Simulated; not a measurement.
`C[Si](O)([SiH3])Cl` + `C=C(N)Br` → `C=C(Br)N[SiH3]` + `C[SiH](O)Cl`  (cleavage of the Si–Si bond)

Computed with an electronic-structure code on PBE0-D4/def2-TZVP structures; ΔE is electronic, products minus reactants. CBS: MP2 limit from def2 TZ/QZ plus the TZ coupled-cluster correction, frozen cores. DFT in def2-TZVPP. For Br outer-core shells are correlated without core-valence functions, which leaves a few kJ/mol of doubt a bond. Scalar relativity is left out up to krypton. One conformer a species, not always the lowest.

```
             level  ΔE (kcal/mol)
         r2SCAN-D4          -11.5
CCSD(T)/def2-TZVPP          -13.5
```

(1) What does CCSD(T)/CBS give? (Estimate.)

Largest T1 diagnostic among the species: 0.011.

Answers

(1) Computed: -13.5 kcal/mol. The listed levels differ from it by 2.0, 0.0 kcal/mol.

In def2-TZVPP, CCSD(T) changes the Hartree–Fock value by +2.8 kcal/mol (the triples alone add +0.4 kcal/mol) and MP2 changes it by +0.8 kcal/mol. From PBE to PBE0 (25 % exact exchange), in def2-TZVPP and without D4, ΔE moves by −1.5 kcal/mol.

CCSD(T)/CBS has its own doubt, a few kJ/mol and more with outer-core shells, so smaller differences from it don't rank the levels.

Wall-clock times of runs on species here (8 to 12 atoms): PBE0-D4/def2-TZVPP single point (4 runs), 4 to 4.9 s each; CCSD(T)/def2-TZVPP single point (4 runs), 1.9 to 5.9 min each. They ran on 2 to 4 threads of Arm Neoverse V1 (where recorded). Some hosts were shared with other jobs. The program was a development build.
